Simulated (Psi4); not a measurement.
Psi4 was given this input:
```
memory 2 GB

molecule mol {
0 1
  Ge    0.013325   -0.011198    0.438921
  F     0.624710    1.170874   -0.770623
  F    -1.083335   -1.802974   -1.527328
}

set basis 6-31g**
set reference rks

energy('tpss')
print_variables()
```

Q: What does this run give for the number of basis functions, dipole moment, total energy, nuclear repulsion energy?

A: 
```
Property                           Value
-------------------------  -------------
number of basis functions             65
dipole moment                     5.64 D
total energy               -2276.3288 Eh
nuclear repulsion energy     149.9169 Eh
```
